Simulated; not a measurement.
Pr+, configuration [Xe] 4f3 6s1.

Method: scalar-relativistic Kohn-Sham, PBE, spin-unpolarised, spherical densities, finite nucleus; Fermi nuclear charge, rms radius 4.8919 fm; computed with a radial shooting solver on a logarithmic mesh with Libxc functionals.

Energy parts (hartree):
total: -9236.6526
kinetic: 9809.0976
electron-nucleus: -22396.1239
Hartree: 3565.9900
exchange-correlation: -215.6163

Orbitals (lengths in bohr, moments of r in powers of bohr; <r^-3> diverges for s and p1/2):
orbital  occ.  eigenvalue (hartree)  <r^-3>
1s          2             -1536.786       -
2s          2             -247.4151       -
2p          6             -221.4145    8482
3s          2             -53.54335       -
3p          6             -45.30677    1713
3d         10             -33.74122   234.3
4s          2             -10.81227       -
4p          6              -8.12163   369.4
4d         10              -4.27321   41.45
5s          2              -1.64930       -
5p          6              -1.00398   49.94
6s          1              -0.29696       -
4f          3              -0.25836   4.269

The highest occupied level is 4f at -7.030 eV. Summed over all electrons, <r^2> = 62.22 bohr^2, which gives a Langevin (diamagnetic) susceptibility term of -49.3 x 10^-6 cm^3/mol. The density falls to 0.001 e/bohr^3 at r = 4.63 bohr. The electron density at the nucleus is 4.336e+05 e/bohr^3 (large components only).

Run time: the calculation behind this took 0.13 s on one thread (processor not recorded).
